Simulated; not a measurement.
Results of a calculation; reference values are marked as such.
Species: Cm94+. Configuration: [He] (the NIST ground configuration).

Level of theory: Dirac Kohn-Sham, relativistic LDA (MacDonald-Vosko exchange, VWN5 correlation), spin-unpolarised, spherical densities, finite nucleus; Fermi nuclear charge, rms radius 5.8153 fm (a radial shooting solver on a logarithmic mesh with Libxc functionals).

Energy parts (hartree):
part                       energy
total                 -10613.3887
kinetic                14622.7064
electron-nucleus      -25356.5097
Hartree                  150.4062
exchange-correlation     -29.9917

Orbitals (lengths in bohr, moments of r in powers of bohr; <r^-3> diverges for s and p1/2; r(max) is where P^2 peaks):
orbital	occ.	eigenvalue (hartree)	<r^-3>	<r^2>	r(max)	<r>
1s1/2	2	-5230.542	-	0.0002316	0.007537	0.01281
2s1/2	0	-1345.177	-	0.003128	0.04437	0.05087
2p1/2	0	-1339.458	-	0.002079	0.03086	0.04048
2p3/2	0	-1145.444	46720	0.003065	0.03970	0.05031

The highest occupied level is 1s1/2 at -142330 eV. Summed over all electrons, <r^2> = 0.0004631 bohr^2, which gives a Langevin (diamagnetic) susceptibility term of -0.000367 x 10^-6 cm^3/mol. The density falls to 0.001 e/bohr^3 at r = 0.10 bohr.

Cost: the run behind this took 0.02 s of wall time on one thread (processor not recorded).
